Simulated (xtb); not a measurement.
xtb input (GFN2-xTB):

```bash
xtb mol.xyz --gfn 2 --sp --chrg -1 --uhf 0
```
mol.xyz:
```
6

B     -0.27022806    -0.66963628     0.31892411
H     -1.17342216    -1.47140610     0.40207577
O      0.82618180    -1.03693406     1.13523972
H      1.52048099    -0.37518832     1.04024732
P     -0.26875362     0.85399829    -0.72281691
H     -1.57406871     0.68027390    -1.27660778
```

Output:

```
           -------------------------------------------------
          |                Calculation Setup                |
           -------------------------------------------------

           -------------------------------------------------
          |                 G F N 2 - x T B                 |
           -------------------------------------------------

        Reference                      10.1021/acs.jctc.8b01176
      * Hamiltonian:
        H0-scaling (s, p, d)           1.850000    2.230000    2.230000
        zeta-weighting                 0.500000
      * Dispersion:
        s8                             2.700000
        a1                             0.520000
        a2                             5.000000
        s9                             5.000000
      * Repulsion:
        kExp                           1.500000    1.000000
        rExp                           1.000000
      * Coulomb:
        alpha                          2.000000
        third order                    shell-resolved
        anisotropic                    true
        a3                             3.000000
        a5                             4.000000
        cn-shift                       1.200000
        cn-exp                         4.000000
        max-rad                        5.000000

          ...................................................
          :                      SETUP                      :
          :.................................................:
          :  # basis functions                  21          :
          :  # atomic orbitals                  20          :
          :  # shells                           10          :
          :  # electrons                        18          :
          :  max. iterations                   250          :
          :  Hamiltonian                  GFN2-xTB          :
          :  restarted?                      false          :
          :  GBSA solvation                  false          :
          :  PC potential                    false          :
          :  electronic temp.          300.0000000     K    :
          :  accuracy                    1.0000000          :
          :  -> integral cutoff          0.2500000E+02      :
          :  -> integral neglect         0.1000000E-07      :
          :  -> SCF convergence          0.1000000E-05 Eh   :
          :  -> wf. convergence          0.1000000E-03 e    :
          :  Broyden damping             0.4000000          :
          :  net charge                         -1          :
          :  unpaired electrons                  0          :
          ...................................................

 iter      E             dE          RMSdq      gap      omega  full diag
   1     -9.1877511 -0.918775E+01  0.111E+01    4.55       0.0  T
   2     -9.5342689 -0.346518E+00  0.752E+00    2.98       1.0  T
   3     -9.6014209 -0.671520E-01  0.405E+00    4.17       1.0  T
   4     -9.5929455  0.847537E-02  0.301E+00    3.25       1.0  T
   5     -9.6217804 -0.288350E-01  0.710E-01    3.88       1.0  T
   6     -9.6223590 -0.578559E-03  0.288E-01    3.82       1.0  T
   7     -9.6224312 -0.721912E-04  0.160E-01    3.80       1.0  T
   8     -9.6224983 -0.671363E-04  0.439E-02    3.76       1.0  T
   9     -9.6225073 -0.894136E-05  0.275E-02    3.77       1.5  T
  10     -9.6225094 -0.216847E-05  0.486E-03    3.77       8.4  T
  11     -9.6225095 -0.104128E-06  0.117E-03    3.77      34.9  T
  12     -9.6225095 -0.133398E-08  0.621E-04    3.77      65.7  T
  13     -9.6225095 -0.158178E-08  0.154E-04    3.77     265.8  T

   *** convergence criteria satisfied after 13 iterations ***

         #    Occupation            Energy/Eh            Energy/eV
      -------------------------------------------------------------
         1        2.0000           -0.5029788             -13.6867
       ...           ...                  ...                  ...
         3        2.0000           -0.3900708             -10.6144
         4        2.0000           -0.3230019              -8.7893
         5        2.0000           -0.2927886              -7.9672
         6        2.0000           -0.2720160              -7.4019
         7        2.0000           -0.2317574              -6.3064
         8        2.0000           -0.1741623              -4.7392
         9        2.0000           -0.1378374              -3.7507 (HOMO)
        10                          0.0006105               0.0166 (LUMO)
        11                          0.0265318               0.7220
        12                          0.1489892               4.0542
        13                          0.1829154               4.9774
        14                          0.1944353               5.2909
       ...                                ...                  ...
        20                          1.0663472              29.0168
      -------------------------------------------------------------
                  HL-Gap            0.1384479 Eh            3.7674 eV
             Fermi-level           -0.0686135 Eh           -1.8671 eV

 SCC (total)                   0 d,  0 h,  0 min,  0.005 sec
 SCC setup                      ...        0 min,  0.000 sec (  2.416%)
 Dispersion                     ...        0 min,  0.000 sec (  1.140%)
 classical contributions        ...        0 min,  0.000 sec (  0.436%)
 integral evaluation            ...        0 min,  0.001 sec ( 14.545%)
 iterations                     ...        0 min,  0.003 sec ( 55.722%)
 molecular gradient             ...        0 min,  0.001 sec ( 22.372%)
 printout                       ...        0 min,  0.000 sec (  2.962%)

         :::::::::::::::::::::::::::::::::::::::::::::::::::::
         ::                     SUMMARY                     ::
         :::::::::::::::::::::::::::::::::::::::::::::::::::::
         :: total energy              -9.571311130255 Eh    ::
         :: gradient norm              0.041463070542 Eh/a0 ::
         :: HOMO-LUMO gap              3.767359190173 eV    ::
         ::.................................................::
         :: SCC energy                -9.622509348141 Eh    ::
         :: -> isotropic ES            0.173995532051 Eh    ::
         :: -> anisotropic ES          0.003142745450 Eh    ::
         :: -> anisotropic XC          0.002076928853 Eh    ::
         :: -> dispersion             -0.002948326991 Eh    ::
         :: repulsion energy           0.051198217886 Eh    ::
         :: add. restraining           0.000000000000 Eh    ::
         :: total charge              -1.000000000000 e     ::
         :::::::::::::::::::::::::::::::::::::::::::::::::::::

           -------------------------------------------------
          |                Property Printout                |
           -------------------------------------------------

    * Orbital Energies and Occupations

         #    Occupation            Energy/Eh            Energy/eV
      -------------------------------------------------------------
         1        2.0000           -0.5029788             -13.6867
         2        2.0000           -0.4040896             -10.9958
         3        2.0000           -0.3900708             -10.6144
         4        2.0000           -0.3230019              -8.7893
         5        2.0000           -0.2927886              -7.9672
         6        2.0000           -0.2720160              -7.4019
         7        2.0000           -0.2317574              -6.3064
         8        2.0000           -0.1741623              -4.7392
         9        2.0000           -0.1378374              -3.7507 (HOMO)
        10                          0.0006105               0.0166 (LUMO)
        11                          0.0265318               0.7220
Note: The following floating-point exceptions are signalling: IEEE_UNDERFLOW_FLAG IEEE_DENORMAL
normal termination of xtb
        12                          0.1489892               4.0542
        13                          0.1829154               4.9774
        14                          0.1944353               5.2909
        15                          0.2885923               7.8530
        16                          0.3242806               8.8241
        17                          0.5133742              13.9696
        18                          0.5337466              14.5240
        19                          0.6874138              18.7055
        20                          1.0663472              29.0168
      -------------------------------------------------------------
                  HL-Gap            0.1384479 Eh            3.7674 eV
             Fermi-level           -0.0686135 Eh           -1.8671 eV

     #   Z          covCN         q      C6AA      α(0)
     1   5 B        2.662     0.408    15.835     6.698
     2   1 H        0.921    -0.207    11.371     5.274
     3   8 O        1.594    -0.539    23.788     6.582
     4   1 H        0.805     0.264     0.840     1.439
     5  15 P        1.935    -0.937   235.231    28.974
     6   1 H        0.975     0.011     2.863     2.644

 Mol. C6AA /au·bohr⁶  :        897.168033
 Mol. C8AA /au·bohr⁸  :      32705.469013
 Mol. α(0) /au        :         51.611510

Wiberg/Mayer (AO) data.
largest (>0.10) Wiberg bond orders for each atom

 ---------------------------------------------------------------------------
     #   Z sym  total        # sym  WBO       # sym  WBO       # sym  WBO
 ---------------------------------------------------------------------------
     1   5 B    3.380 --     5 P    1.361     3 O    1.071     2 H    0.931
     2   1 H    0.957 --     1 B    0.931
     3   8 O    2.046 --     1 B    1.071     4 H    0.915
     4   1 H    0.930 --     3 O    0.915
     5  15 P    2.401 --     1 B    1.361     6 H    0.980
     6   1 H    1.000 --     5 P    0.980
 ---------------------------------------------------------------------------

Topologies differ in total number of bonds
Writing topology from bond orders to xtbtopo.mol

molecular dipole:
                 x           y           z       tot (Debye)
 q only:        0.611      -0.568       0.703
   full:        0.597      -0.809       0.861       3.365
molecular quadrupole (traceless):
                xx          xy          yy          xz          yz          zz
 q only:        4.022       1.234      -3.655      -0.990       6.083      -0.367
  q+dip:        5.711       1.913      -4.800      -0.629       7.276      -0.910
   full:        5.977       1.373      -5.312      -0.189       7.435      -0.664

           -------------------------------------------------
          | TOTAL ENERGY               -9.571311130255 Eh   |
          | GRADIENT NORM               0.041463070542 Eh/α |
          | HOMO-LUMO GAP               3.767359190173 eV   |
           -------------------------------------------------

------------------------------------------------------------------------
------------------------------------------------------------------------
 total:
 SCF:
```

It need not be the lowest isomer of its formula. Whether it binds its extra electron was not tested at this geometry.
